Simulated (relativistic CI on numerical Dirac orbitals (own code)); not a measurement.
**Radial parameters of Ac²⁺**

Calculated at this level of theory: Dirac-Coulomb-Breit CI, separate exchange-only KLI orbitals for each configuration, model QED (radiative potential, 1s self-energy scaled to tabulated hydrogen-like ionisation energies), valence Slater integrals scaled by 0.85, P86 correlation energy added to each configuration (own radial code, finite nucleus).

Slater integrals F^k, G^k are unscaled and averaged over j, outside the closed core [Rn]; ζ comes from projecting the Hamiltonian with its Breit term on Σ l·s of the shell.

- 6d: ζ(6d) = 939.04 cm⁻¹; <r>(6d) = 2.997, <r^2>(6d) = 10.23 (bohr units).
- 7p: ζ(7p) = 4920.3 cm⁻¹; <r>(7p) = 4.754, <r^2>(7p) = 25.09 (bohr units).
- 5f: ζ(5f) = 572.03 cm⁻¹; <r>(5f) = 2.047, <r^2>(5f) = 5.372 (bohr units).

In this model ζ of a weakly bound d, f or g electron outside closed shells comes out too small, for d by up to a factor of two or three and at times with the wrong sign; that of an outer p electron is too small as well.

For a near-neutral ion this model can misplace configurations by up to about 10,000 cm⁻¹ (more where the count of f electrons changes) and terms by 10 to 25 % of their spread. Rates follow the energies as ν³ (E1, M1) or ν⁵ (E2), so they and the lifetimes can be off by large factors. The fine structure of a lone outer electron comes out too small, for d and f at times inverted, and misplaced configurations move strength between like terms. 6 of the 6 excited levels that our extract of the measured tables holds in this range could be paired (the sources list more); they are missed by 2021 cm⁻¹ on average and 3655 at most, and levels without a partner can miss by more. The computed lowest level isn't the tabulated ground level, which NIST ASD gives as 7s 2S1/2.

Averages of the first 10 configurations, taken without configuration mixing, which lowers the lowest level and can move excited configurations by several eV; other configurations of the list can lie among them:

```json
{"Configuration": "7s", "Parity": "even", "States": "2", "Average energy above the lowest level (eV)": "0.0"}
{"Configuration": "6d", "Parity": "even", "States": "10", "Average energy above the lowest level (eV)": "0.2"}
{"Configuration": "7p", "Parity": "odd", "States": "6", "Average energy above the lowest level (eV)": "4.2"}
{"Configuration": "5f", "Parity": "odd", "States": "14", "Average energy above the lowest level (eV)": "3.5"}
{"Configuration": "7d", "Parity": "even", "States": "10", "Average energy above the lowest level (eV)": "8.7"}
{"Configuration": "7f", "Parity": "odd", "States": "14", "Average energy above the lowest level (eV)": "12.5"}
{"Configuration": "8s", "Parity": "even", "States": "2", "Average energy above the lowest level (eV)": "8.2"}
{"Configuration": "8p", "Parity": "odd", "States": "6", "Average energy above the lowest level (eV)": "9.9"}
{"Configuration": "6f", "Parity": "odd", "States": "14", "Average energy above the lowest level (eV)": "9.9"}
{"Configuration": "9s", "Parity": "even", "States": "2", "Average energy above the lowest level (eV)": "11.6"}
```

The calculation behind this needed 2.2 s of wall time on one thread (processor not recorded).
